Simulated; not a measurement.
Born–Oppenheimer molecular dynamics of CH4F2GeO2 (10 atoms, charge 0, multiplicity 1). It starts at the highest image of a converged band. Of that band: Neighbouring images differ by up to 2.5 eV, so the band resolves the path poorly. A vibrational analysis at the climbing image gives one clearly imaginary mode, 1404i cm⁻¹: a first-order saddle point.

All numbers below come from RKS B3LYP-D4/def2-SVP.

* ensemble: NVE (velocity Verlet)
* time step: 0.5 fs
* steps asked: 200
* starting velocities drawn for: 100 K
* seed: 11548

Frames 1 fs apart, positions in Å.

Velocities at 85.0 fs (Å/ps):

```
O -1.84 5.37 1.51
C -0.74 -14.51 4.21
F -5.34 -5.83 -1.31
O -3.96 9.75 8.79
Ge 1.71 -0.43 -4.02
F -3.44 3.03 2.55
H 0.79 15.03 1.32
H 42.18 1.36 -22.01
H 59.34 -4.71 -17.76
H 41.06 5.17 91.33
```

```xyz
10
Properties=species:S:1:pos:R:3 time_fs=85.0 energy_less_start_eV=-1.247 T=1302
O -1.358 0.453 2.011
C -0.726 -0.055 0.928
F -0.674 -1.468 1.056
O 0.580 0.324 0.879
Ge 1.568 0.183 -1.884
F -0.224 -0.145 -1.875
H -2.315 0.437 1.835
H -1.181 0.175 -0.063
H 1.835 -1.183 -1.125
H 1.121 -0.265 1.535
10
Properties=species:S:1:pos:R:3 time_fs=86.0 energy_less_start_eV=-1.046 T=1112
O -1.360 0.459 2.013
C -0.727 -0.070 0.932
F -0.679 -1.474 1.054
O 0.577 0.334 0.889
Ge 1.570 0.183 -1.888
F -0.227 -0.142 -1.873
H -2.313 0.452 1.838
H -1.139 0.175 -0.082
H 1.895 -1.189 -1.143
H 1.154 -0.252 1.617
10
Properties=species:S:1:pos:R:3 time_fs=87.0 energy_less_start_eV=-0.934 T=1005
O -1.363 0.464 2.014
C -0.727 -0.086 0.936
F -0.685 -1.479 1.053
O 0.575 0.342 0.899
Ge 1.571 0.182 -1.891
F -0.230 -0.138 -1.871
H -2.311 0.467 1.841
H -1.099 0.174 -0.094
H 1.958 -1.197 -1.161
H 1.164 -0.218 1.674
10
Properties=species:S:1:pos:R:3 time_fs=88.0 energy_less_start_eV=-0.994 T=1062
O -1.365 0.470 2.016
C -0.727 -0.102 0.939
F -0.691 -1.484 1.052
O 0.576 0.350 0.912
Ge 1.573 0.182 -1.895
F -0.232 -0.135 -1.869
H -2.310 0.481 1.845
H -1.062 0.170 -0.097
H 2.022 -1.206 -1.179
H 1.150 -0.163 1.702
10
Properties=species:S:1:pos:R:3 time_fs=89.0 energy_less_start_eV=-1.165 T=1224
O -1.367 0.475 2.017
C -0.726 -0.118 0.941
F -0.697 -1.489 1.050
O 0.578 0.356 0.926
Ge 1.574 0.181 -1.899
F -0.234 -0.132 -1.867
H -2.312 0.495 1.849
H -1.031 0.163 -0.093
H 2.084 -1.215 -1.200
H 1.113 -0.089 1.703
10
Properties=species:S:1:pos:R:3 time_fs=90.0 energy_less_start_eV=-1.220 T=1272
O -1.369 0.480 2.018
C -0.724 -0.133 0.943
F -0.704 -1.494 1.049
O 0.581 0.361 0.941
Ge 1.575 0.181 -1.903
F -0.235 -0.128 -1.865
H -2.318 0.508 1.853
H -1.009 0.153 -0.082
H 2.144 -1.222 -1.222
H 1.062 -0.005 1.685
10
Properties=species:S:1:pos:R:3 time_fs=91.0 energy_less_start_eV=-0.942 T=1010
O -1.371 0.484 2.018
C -0.721 -0.147 0.945
F -0.710 -1.499 1.048
O 0.584 0.367 0.956
Ge 1.576 0.180 -1.907
F -0.236 -0.125 -1.863
H -2.326 0.519 1.856
H -0.997 0.140 -0.068
H 2.200 -1.226 -1.246
H 1.015 0.078 1.674
10
Properties=species:S:1:pos:R:3 time_fs=92.0 energy_less_start_eV=-0.803 T=881
O -1.373 0.488 2.018
C -0.718 -0.159 0.948
F -0.716 -1.503 1.047
O 0.586 0.373 0.969
Ge 1.577 0.180 -1.910
F -0.237 -0.122 -1.861
H -2.333 0.529 1.860
H -0.996 0.125 -0.056
H 2.251 -1.226 -1.274
H 0.993 0.144 1.706
10
Properties=species:S:1:pos:R:3 time_fs=93.0 energy_less_start_eV=-1.019 T=1078
O -1.375 0.491 2.017
C -0.713 -0.170 0.951
F -0.723 -1.508 1.046
O 0.586 0.379 0.977
Ge 1.578 0.179 -1.913
F -0.236 -0.119 -1.860
H -2.336 0.538 1.862
H -1.007 0.109 -0.047
H 2.295 -1.224 -1.303
H 0.999 0.195 1.791
10
Properties=species:S:1:pos:R:3 time_fs=94.0 energy_less_start_eV=-0.981 T=1044
O -1.377 0.494 2.016
C -0.708 -0.178 0.954
F -0.729 -1.513 1.046
O 0.585 0.385 0.985
Ge 1.578 0.178 -1.917
F -0.235 -0.116 -1.858
H -2.337 0.544 1.865
H -1.028 0.093 -0.042
H 2.333 -1.217 -1.335
H 1.015 0.240 1.896
10
Properties=species:S:1:pos:R:3 time_fs=95.0 energy_less_start_eV=-0.737 T=813
O -1.379 0.495 2.014
C -0.703 -0.183 0.959
F -0.736 -1.518 1.046
O 0.585 0.391 0.993
Ge 1.579 0.178 -1.920
F -0.234 -0.113 -1.857
H -2.334 0.547 1.866
H -1.057 0.078 -0.042
H 2.362 -1.208 -1.368
H 1.022 0.287 1.985
10
Properties=species:S:1:pos:R:3 time_fs=96.0 energy_less_start_eV=-0.559 T=642
O -1.381 0.497 2.012
C -0.697 -0.186 0.963
F -0.742 -1.524 1.047
O 0.586 0.395 1.003
Ge 1.580 0.177 -1.924
F -0.232 -0.110 -1.855
H -2.331 0.548 1.865
H -1.089 0.062 -0.041
H 2.384 -1.196 -1.403
H 1.012 0.336 2.041
```

Of the whole run (100 fs, mean temperature of the second half 937 K): The conserved energy stayed within 0.9 meV per atom of its start (net change -0.44 meV per atom), so the integration is sound. The system heated up, since it started high on the potential surface and ran downhill. A run of 0.1 ps of so small a system gives no equilibrium averages. The orbitals stay closed-shell, which can raise the energy where a bond breaks towards radicals; this wasn't checked here.

Time of the run: 4.6 min on 2 threads of AMD EPYC 9R45 96-Core Processor (Zen 5) (shared host), peak memory 0.34 GiB.
